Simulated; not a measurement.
A set of 12 reactions (substitution), with CCSD(T)/CBS values in kJ/mol:

| reaction | ΔE |
| --- | --- |
| `CCOB(C)F` + `B[Si](O)(O)F` → `B[Si](O)(F)OC` + `COB(C)F` | 76.4 |
| `[CH3][AlH][CH2][SiH2]F` + `C#CO` → `C#CO[CH2][AlH][CH3]` + `F[SiH3]` | 91.5 |
| `C=C(O)Cl` + HI → `C=C(Cl)I` + H₂O | -15.9 |
| `OC[TeH]` + `BN` → `BNC[TeH]` + H₂O | -28.9 |
| `CSB(C)N` + `CNC=O` → `CN(C)C=O` + `CB(N)S` | 6.5 |
| `B[Se][CH2][AlH][SH]` + H–F → `B[Se]CF` + `[AlH2][SH]` | 121.5 |
| `CC1=NC1C` + `N[SiH](N)O` → `CO[SiH](N)N` + `CC1C=N1` | 91.3 |
| `CCC(=N)N` + `N[SiH2][GaH2]` → `CN[SiH2][GaH2]` + `CC(=N)N` | 41.1 |
| `[CH3][Ga]([NH2])[CH2]F` + `B[SeH]` → `B[Se]CF` + `[CH3][GaH][NH2]` | 15.5 |
| `CC(F)C=N` + HCl → `CC(Cl)C=N` + H–F | -21.9 |
| `C#CNCN` + `C[SiH2]SS` → `C#CSS[SiH2]C` + `NCN` | -14.7 |
| `CCCNC` + `[OH][Ti]([F])([SH])[Cl]` → `C[O][Ti]([F])([SH])[Cl]` + `CCNC` | 29.8 |

Computed with an electronic-structure code on PBE0-D4/def2-TZVP structures; ΔE is electronic, products minus reactants. CCSD(T)/CBS is the MP2 limit (def2-TZVPP, def2-QZVPP) plus CCSD(T) − MP2 in def2-TZVPP, frozen cores. This one scheme is used for every species. Functionals use def2-TZVPP. B3LYP here is the variant with VWN-RPA as its local correlation; programs differ in this. def2 core potentials past Kr. For Ga, I, Se, Te, Ti outer-core shells are correlated without core-valence functions, which leaves a few kJ/mol of doubt a bond. Scalar relativity is left out up to krypton. One conformer a species, not always the lowest.

Give the mean, mean absolute and largest difference (level minus CCSD(T)/CBS, kJ/mol) for: PBE-D4, r2SCAN-D4, PBE0-D4, B3LYP-D4, ωB97X-V, ωB97M-V, B2PLYP, PBE, PBE0, HF/def2-TZVPP, MP2/def2-TZVPP, CCSD/def2-TZVPP, HF/def2-QZVPP, HF/CBS(def2). (Estimate.)

Computed: 
```csv
level,mean,mean absolute,largest
PBE-D4,-0.2,6.7,15.9
r2SCAN-D4,1.4,7.4,22.2
PBE0-D4,1.8,5.5,19.0
B3LYP-D4,-1.2,8.1,-22.6
ωB97X-V,0.6,9.0,-24.0
ωB97M-V,2.0,6.5,19.8
B2PLYP,-0.6,7.1,-23.9
PBE,0.3,8.9,-23.6
PBE0,2.2,7.5,22.9
HF/def2-TZVPP,0.6,15.9,-54.8
MP2/def2-TZVPP,-0.5,3.4,6.9
CCSD/def2-TZVPP,0.8,4.8,14.0
HF/def2-QZVPP,0.3,15.8,-54.5
HF/CBS(def2),0.3,15.8,-54.5
```

The largest T1 diagnostic in the set is 0.025, for `[OH][Ti]([F])([SH])[Cl]` (customary mark 0.02).

CCSD(T)/CBS is a level of theory with its own doubt, and the functionals carry their triple-zeta basis error, so these figures describe this set and don't rank the functionals.

Wall times of runs on species here (2 to 16 atoms): PBE-D4/def2-TZVPP single point (45 runs), 0.2 to 14 s each on 2 to 4 threads, plus one NVIDIA H100 GPU for 4 of the runs; wB97X-V/def2-TZVPP single point (45 runs), 0.4 to 16 s each on 2 to 4 threads, plus one NVIDIA H100 GPU for 4 of the runs; CCSD(T)/def2-QZVPP single point (9 runs), 0.75 s to 3.2 min each on 2 to 4 threads; PBE0-D4/def2-TZVP vibrational analysis (28 runs), 0.8 s to 3.6 min each on 2 to 4 threads, plus one NVIDIA H100 GPU for one of the runs. They ran on various AMD EPYC, Arm Neoverse and Intel Xeon processors (where recorded). Some hosts and some GPUs were shared with other jobs. The program was a development build.
